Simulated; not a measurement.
Reactions of CH5AlOSi, SMILES `C[SiH]1[O][AlH]1`.

Calculated with an electronic-structure code (gas phase, PBE0-D4/def2-TZVP geometries, no zero-point term in ΔE). CCSD(T)/CBS is the MP2 limit (def2-TZVPP, def2-QZVPP) plus CCSD(T) − MP2 in def2-TZVPP, frozen cores. This one scheme is used for every species. DFT in def2-TZVPP. One conformer a species, not always the lowest.

| reaction | CCSD(T)/CBS(def2) (kcal/mol) |
| --- | --- |
| `C[SiH]1[O][AlH]1` + `S[Si]Cl` → `CS[Si]Cl` + `[O]1[AlH][SiH2]1` | 14.8 |
| `C[SiH]1[O][AlH]1` + H₂ → `[O]1[AlH][SiH2]1` + CH₄ | ? |
| `C[SiH]1[O][AlH]1` → `[CH2]1O[SiH2][AlH]1` | 40.7 |
| `C[SiH]1[O][AlH]1` → `[SiH3][Al]1[CH2][O]1` | 49.0 |
| `C[SiH]1[O][AlH]1` → `[AlH2][CH]1O[SiH2]1` | 54.0 |

Question: Fill in the missing values. (Best estimate.)

Answer: The calculation gave: `C[SiH]1[O][AlH]1` + H₂ → `[O]1[AlH][SiH2]1` + CH₄: -4.7 kcal/mol.

Largest T1 diagnostic: 0.017, for `[SiH3][Al]1[CH2][O]1`.

Wall-clock times of runs on species here: PBE0-D4/def2-TZVP vibrational analysis (9 runs), 0.15 s to 2.7 min each. They ran on 2 to 4 threads of various AMD EPYC and Arm Neoverse processors (where recorded). Some shared hosts; development build.
